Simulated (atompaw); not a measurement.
**How hard is this Sm (Z = 62) PAW (atompaw) potential?**

* Element: samarium
* Generator: atompaw 4.2.0.5
* Type: PAW
* Functional: LDA (PW92)
* Relativity: scalar-relativistic
* Frozen core: [Kr] 4d10 5s2
* Valence charge: 14
* Reference configuration: 4f6 5p6 5d0.5 6s1.5 6p0
* Partial waves: 6s (bound): rc 3.00 bohr; 6s channel at 2.3 Ry: rc 3.00 bohr; 5p (bound): rc 2.50 bohr; 6p (bound, empty): rc 2.35 bohr; 5d (bound): rc 3.00 bohr; 5d channel at 1.05 Ry: rc 3.00 bohr; 4f (bound): rc 0.80 bohr; 4f channel at 3.05 Ry: rc 0.80 bohr
* Local potential: troulliermartins scheme with l = 4 at 0 Ry, radius 2.70 bohr
* Core correction: smooth core density matched at 2.50 bohr
* Augmentation charge: besselshape compensation charge, radius 2.75 bohr; PAW radius 3.00 bohr; waves and projectors: custom rrkj vanderbiltortho

The pseudo-atom Hamiltonian at the reference potential is diagonalised in spherical Bessel functions j_l(qr) that vanish at 20 bohr, with q² up to the cutoff. All-electron valence levels (Ry): 6s -0.2589, 5p -1.6705, 6p -0.0857, 5d -0.1103, 4f -0.1532.

Question: How do the lowest levels (Ry) of each channel move with the cutoff, and are there ghosts?

Answer:

| cutoff (Ry) | s #1 | s #2 | p #1 | p #2 | p #3 | d #1 | d #2 | f #1 | f #2 | Σ f·Δε (mRy) |
| --- | --- | --- | --- | --- | --- | --- | --- | --- | --- | --- |
| 8 | -3.2726 | -0.2588 | -1.6478 | -0.0774 | 0.0510 | -0.1075 | 0.0483 | 0.0908 | 0.1990 | 1600.2 |
| 15 | -3.4403 | -0.2589 | -1.6702 | -0.0843 | 0.0482 | -0.1102 | 0.0477 | 0.0908 | 0.1989 | 1463.9 |
| 25 | -3.4418 | -0.2589 | -1.6705 | -0.0857 | 0.0476 | -0.1103 | 0.0477 | 0.0908 | 0.1988 | 1462.3 |
| 35 | -3.4424 | -0.2589 | -1.6705 | -0.0857 | 0.0476 | -0.1103 | 0.0477 | 0.0908 | 0.1988 | 1462.1 |
| 50 | -3.4424 | -0.2589 | -1.6705 | -0.0857 | 0.0476 | -0.1103 | 0.0477 | 0.0908 | 0.1987 | 1462.0 |
| 70 | -3.4424 | -0.2589 | -1.6705 | -0.0857 | 0.0476 | -0.1103 | 0.0477 | 0.0908 | 0.1986 | 1462.0 |
| 100 | -3.4424 | -0.2589 | -1.6705 | -0.0857 | 0.0476 | -0.1103 | 0.0477 | 0.0907 | 0.1978 | 1461.6 |
| 140 | -3.4424 | -0.2589 | -1.6705 | -0.0857 | 0.0476 | -0.1103 | 0.0477 | 0.0442 | 0.0919 | 1182.8 |
| 180 | -3.4424 | -0.2589 | -1.6705 | -0.0857 | 0.0476 | -0.1103 | 0.0477 | -0.1313 | 0.0911 | 129.4 |
| 260 | -3.4424 | -0.2589 | -1.6705 | -0.0857 | 0.0476 | -0.1103 | 0.0477 | -0.1507 | 0.0910 | 13.3 |
| 400 | -3.4424 | -0.2589 | -1.6705 | -0.0857 | 0.0476 | -0.1103 | 0.0477 | -0.1529 | 0.0910 | 0.0 |

Result: ghost state, extra bound levels that the all-electron valence spectrum of the same l lacks: s at -46.8 eV (a true bound ghost makes a file unfit for plane-wave use); 10 mRy is reached at 300 Ry and 1 mRy at over 300 Ry.

Run time: the atompaw run behind this took 16 s (wall time) on one thread (processor not recorded).
